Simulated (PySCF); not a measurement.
Isomers of C6H14Ge.

All values: CAM-B3LYP/def2-SVPD (PySCF) at PBE0-D3(BJ)/def2-SVP geometries, gas phase, one conformer each. Core orbitals are frozen in the response; Δα² is half the sum of the squared differences of the principal polarisabilities. The calculation is non-relativistic, for germanium too.

Problem. Rank by polarisability anisotropy Δα, highest first.
A. `[CH3:1][CH:2]([CH3:3])[CH:4]1[CH2:5][GeH2:6][CH2:7]1` with C1–C2–C4–C5 -177°, C2–C4–C5–Ge6 148°, C4–C5–Ge6–C7 -17°, C5–Ge6–C7–C4 17°, C2–C4–C7–Ge6 -148°
B. `[CH3:1][C@H:2]1[CH2:3][CH2:4][CH2:5][GeH2:6][CH2:7]1` with C1–C2–C3–C4 -169°, C2–C3–C4–C5 -68°, C3–C4–C5–Ge6 55°, C4–C5–Ge6–C7 -43°
C. `[CH3:1][CH:2]1[CH2:3][CH2:4][GeH2:5][CH2:6][CH2:7]1` with C1–C2–C3–C4 170°, C2–C3–C4–Ge5 56°, C3–C4–Ge5–C6 -43°, C4–Ge5–C6–C7 42°
D. `[CH3:1][CH2:2][C@@H:3]1[CH2:4][CH2:5][Ge@@H:6]1[CH3:7]` with C1–C2–C3–C4 177°, C2–C3–C4–C5 -95°, C3–C4–C5–Ge6 -21°, C4–C5–Ge6–C7 133°, C2–C3–Ge6–C5 99°
E. `[CH2:1]=[C:2]([CH3:3])[C@@H:4]([CH3:5])[CH2:6][GeH3:7]` with C1–C2–C4–C5 120°, C2–C4–C6–Ge7 52°
F. `[CH3:1][CH2:2][C@@H:3]1[CH2:4][CH2:5][Ge@H:6]1[CH3:7]` with C1–C2–C3–C4 -64°, C2–C3–C4–C5 -149°, C3–C4–C5–Ge6 22°, C4–C5–Ge6–C7 -135°, C2–C3–Ge6–C5 139°

Solution. A (5.00 Å³), F (4.02 Å³), C (3.52 Å³), B (3.21 Å³), D (2.85 Å³), E (2.09 Å³).

Problem. Rank by dipole moment, lowest first.
A. `[CH3:1][CH2:2][C@@H:3]1[CH2:4][CH2:5][Ge@H:6]1[CH3:7]` with C1–C2–C3–C4 -64°, C2–C3–C4–C5 -149°, C3–C4–C5–Ge6 22°, C4–C5–Ge6–C7 -135°, C2–C3–Ge6–C5 139°
B. `[CH3:1][C@H:2]1[CH2:3][CH2:4][CH2:5][CH2:6][GeH2:7]1` with C1–C2–C3–C4 -179°, C2–C3–C4–C5 -68°, C3–C4–C5–C6 67°, C4–C5–C6–Ge7 -55°
C. `[CH3:1][CH:2]([CH3:3])[CH:4]1[CH2:5][GeH2:6][CH2:7]1` with C1–C2–C4–C5 -177°, C2–C4–C5–Ge6 148°, C4–C5–Ge6–C7 -17°, C5–Ge6–C7–C4 17°, C2–C4–C7–Ge6 -148°
D. `[CH3:1][CH2:2][GeH:3]1[CH2:4][CH2:5][CH2:6][CH2:7]1` with C1–C2–Ge3–C4 170°, C2–Ge3–C4–C5 -102°, Ge3–C4–C5–C6 -39°, C4–C5–C6–C7 52°, C5–C6–C7–Ge3 -36°
E. `[CH2:1]=[C:2]([CH3:3])[C@@H:4]([CH3:5])[CH2:6][GeH3:7]` with C1–C2–C4–C5 120°, C2–C4–C6–Ge7 52°

Solution. C (0.34 D), D (0.49 D), A (0.64 D), B (0.82 D), E (1.04 D).

Problem. Rank by vertical ionisation energy (ΔSCF), highest first.
A. `[CH3:1][CH2:2][GeH:3]1[CH2:4][CH2:5][CH2:6][CH2:7]1` with C1–C2–Ge3–C4 170°, C2–Ge3–C4–C5 -102°, Ge3–C4–C5–C6 -39°, C4–C5–C6–C7 52°, C5–C6–C7–Ge3 -36°
B. `[CH2:1]=[C:2]([CH3:3])[C@@H:4]([CH3:5])[CH2:6][GeH3:7]` with C1–C2–C4–C5 120°, C2–C4–C6–Ge7 52°
C. `[CH3:1][GeH2:2][CH:3]1[CH2:4][CH2:5][CH2:6][CH2:7]1` with C1–Ge2–C3–C4 56°, Ge2–C3–C4–C5 165°, C3–C4–C5–C6 -25°, C4–C5–C6–C7 0°, C5–C6–C7–C3 25°
D. `[CH3:1][C@H:2]1[CH2:3][CH2:4][CH2:5][CH2:6][GeH2:7]1` with C1–C2–C3–C4 -179°, C2–C3–C4–C5 -68°, C3–C4–C5–C6 67°, C4–C5–C6–Ge7 -55°

Solution. C (9.77 eV), A (9.56 eV), D (9.32 eV), B (9.18 eV).

All values together:

| SMILES | μ (D) | HOMO (eV) | LUMO (eV) | α (Å³) | Δα (Å³) | ΔSCF removal energy (eV) |
| --- | --- | --- | --- | --- | --- | --- |
| CC[C@@H]1C[CH2][Ge@H]1[CH3] | 0.64 | -8.50 | 1.29 | 15.20 | 4.02 | 9.09 |
| CC1C[CH2][GeH2][CH2]C1 | 0.72 | -8.84 | 1.23 | 14.81 | 3.52 | 9.51 |
| CC(C)C1[CH2][GeH2][CH2]1 | 0.34 | -9.00 | 1.18 | 15.18 | 5.00 | 9.61 |
| [CH3][GeH2][CH]1CCCC1 | 0.78 | -9.18 | 1.20 | 14.95 | 4.04 | 9.77 |
| C=[C](C)[GeH2][CH](C)C | 0.86 | -8.56 | 1.03 | 15.69 | 3.83 | 9.20 |
| CC[C@@H]1C[CH2][Ge@@H]1[CH3] | 0.50 | -8.49 | 1.22 | 15.01 | 2.85 | 9.10 |
| C[C@H]1CCC[CH2][GeH2]1 | 0.82 | -8.68 | 1.23 | 14.84 | 3.07 | 9.32 |
| C[CH2][GeH]1[CH2]CC[CH2]1 | 0.49 | -8.90 | 1.29 | 14.86 | 3.61 | 9.56 |
| C[C@H]1CC[CH2][GeH2][CH2]1 | 0.71 | -8.90 | 1.24 | 14.85 | 3.21 | 9.56 |
| C=C(C)[C@@H](C)[CH2][GeH3] | 1.04 | -8.50 | 1.04 | 15.49 | 2.09 | 9.18 |

Conformers: `[CH3:1][CH2:2][C@@H:3]1[CH2:4][CH2:5][Ge@H:6]1[CH3:7]` with C1–C2–C3–C4 -64°, C2–C3–C4–C5 -149°, C3–C4–C5–Ge6 22°, C4–C5–Ge6–C7 -135°, C2–C3–Ge6–C5 139°; `[CH3:1][CH:2]1[CH2:3][CH2:4][GeH2:5][CH2:6][CH2:7]1` with C1–C2–C3–C4 170°, C2–C3–C4–Ge5 56°, C3–C4–Ge5–C6 -43°, C4–Ge5–C6–C7 42°; `[CH3:1][CH:2]([CH3:3])[CH:4]1[CH2:5][GeH2:6][CH2:7]1` with C1–C2–C4–C5 -177°, C2–C4–C5–Ge6 148°, C4–C5–Ge6–C7 -17°, C5–Ge6–C7–C4 17°, C2–C4–C7–Ge6 -148°; `[CH3:1][GeH2:2][CH:3]1[CH2:4][CH2:5][CH2:6][CH2:7]1` with C1–Ge2–C3–C4 56°, Ge2–C3–C4–C5 165°, C3–C4–C5–C6 -25°, C4–C5–C6–C7 0°, C5–C6–C7–C3 25°; `[CH2:1]=[C:2]([CH3:3])[GeH2:4][CH:5]([CH3:6])[CH3:7]` with C1–C2–Ge4–C5 -113°, C2–Ge4–C5–C6 57°; `[CH3:1][CH2:2][C@@H:3]1[CH2:4][CH2:5][Ge@@H:6]1[CH3:7]` with C1–C2–C3–C4 177°, C2–C3–C4–C5 -95°, C3–C4–C5–Ge6 -21°, C4–C5–Ge6–C7 133°, C2–C3–Ge6–C5 99°; `[CH3:1][C@H:2]1[CH2:3][CH2:4][CH2:5][CH2:6][GeH2:7]1` with C1–C2–C3–C4 -179°, C2–C3–C4–C5 -68°, C3–C4–C5–C6 67°, C4–C5–C6–Ge7 -55°; `[CH3:1][CH2:2][GeH:3]1[CH2:4][CH2:5][CH2:6][CH2:7]1` with C1–C2–Ge3–C4 170°, C2–Ge3–C4–C5 -102°, Ge3–C4–C5–C6 -39°, C4–C5–C6–C7 52°, C5–C6–C7–Ge3 -36°; `[CH3:1][C@H:2]1[CH2:3][CH2:4][CH2:5][GeH2:6][CH2:7]1` with C1–C2–C3–C4 -169°, C2–C3–C4–C5 -68°, C3–C4–C5–Ge6 55°, C4–C5–Ge6–C7 -43°; `[CH2:1]=[C:2]([CH3:3])[C@@H:4]([CH3:5])[CH2:6][GeH3:7]` with C1–C2–C4–C5 120°, C2–C4–C6–Ge7 52°.

Problem. By how much does the ΔSCF value exceed −ε(HOMO) over the species that have both?

Solution. By 0.59 to 0.68 eV, 0.63 eV on average, over 10 species.

Timing: 10 timed runs behind this (TDDFT CAM-B3LYP/def2-SVPD; inputs of 21 atoms) took 3.1 to 14 min of wall time each (median 7 min), on one thread of various AMD EPYC, Arm Neoverse and Intel Xeon processors. The hosts were shared with other jobs, which can slow a run.
